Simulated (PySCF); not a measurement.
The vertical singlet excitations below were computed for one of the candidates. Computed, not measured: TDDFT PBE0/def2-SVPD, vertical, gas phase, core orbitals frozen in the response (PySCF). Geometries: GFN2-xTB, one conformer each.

```
state  E (eV)       f
   S1    4.69   0.018
   S2    4.79   0.012
   S3    5.02   0.042
   S4    5.12   0.018
   S5    5.79   0.023
   S6    5.98   0.019
   S7    6.08  0.0003
   S8    6.20  0.0032
```

Problem. Which candidate is it? All have the formula C6H7NOS.
A. `N#CC1=C[S@](=O)CCC1`
B. `C=CCC(=S)OCC#N`
C. `C[S@@](=O)c1ccccn1`
D. `c1c([S@](C)=O)cncc1`
E. `s1nccc1OCC=C`

Solution. D. Its S1 lies at 4.69 eV; the nearest of the others has S1 at 4.35 eV. S1 is HOMO→LUMO (62%), HOMO-1→LUMO (34%). Löwdin shares by element: HOMO oxygen 42%, sulfur 28%, carbon 14% or more (atoms not listed hold the other 16%); LUMO carbon 53% or more, nitrogen 20% (atoms not listed hold the other 28%). At the same level the other candidates give, for their lowest levels:
- `C=CCOc1ccns1`: 5.46 eV (f 0.047); 5.55 eV (f 0.102); 5.73 eV (f 0.008); 5.82 eV (f 0.002); 6.00 eV (f 0.090); T1 3.83 eV; HOMO -6.95, LUMO -0.65 eV
- `N#CC1=C[S@](=O)CCC1`: 3.97 eV (f 0.032); 4.96 eV (f 0.034); 5.75 eV (f 0.035); 6.08 eV (f 0.252); 6.16 eV (f 0.004); T1 3.34 eV; HOMO -7.22, LUMO -2.09 eV
- `C[S@@](=O)c1ccccn1`: 4.35 eV (f 0.018); 4.81 eV (f 0.024); 4.92 eV (f 0.017); 5.33 eV (f 0.012); 5.67 eV (f 0.083); T1 3.93 eV; HOMO -6.84, LUMO -1.38 eV
- `C=CCC(=S)OCC#N`: 3.05 eV (f 0.000); 5.08 eV (f 0.020); 5.31 eV (f 0.165); 5.48 eV (f 0.002); 5.67 eV (f 0.129); T1 2.63 eV; HOMO -6.79, LUMO -2.01 eV

Conformer computed: `[CH3:1][S@:2](=[O:3])[c:4]1[cH:5][cH:6][cH:7][n:8][cH:9]1`: C1–S2–C4–C5 106°.
Triplets come from the Tamm–Dancoff approximation.

Run times: 5 timed runs behind this (TDDFT PBE0/def2-SVPD; inputs of 16 atoms) needed 31 to 61 s of wall time each (median 48 s), on one thread of AMD EPYC 9R45 or Intel Xeon Platinum 8488C (where recorded). Some hosts were shared, so the times are rough.
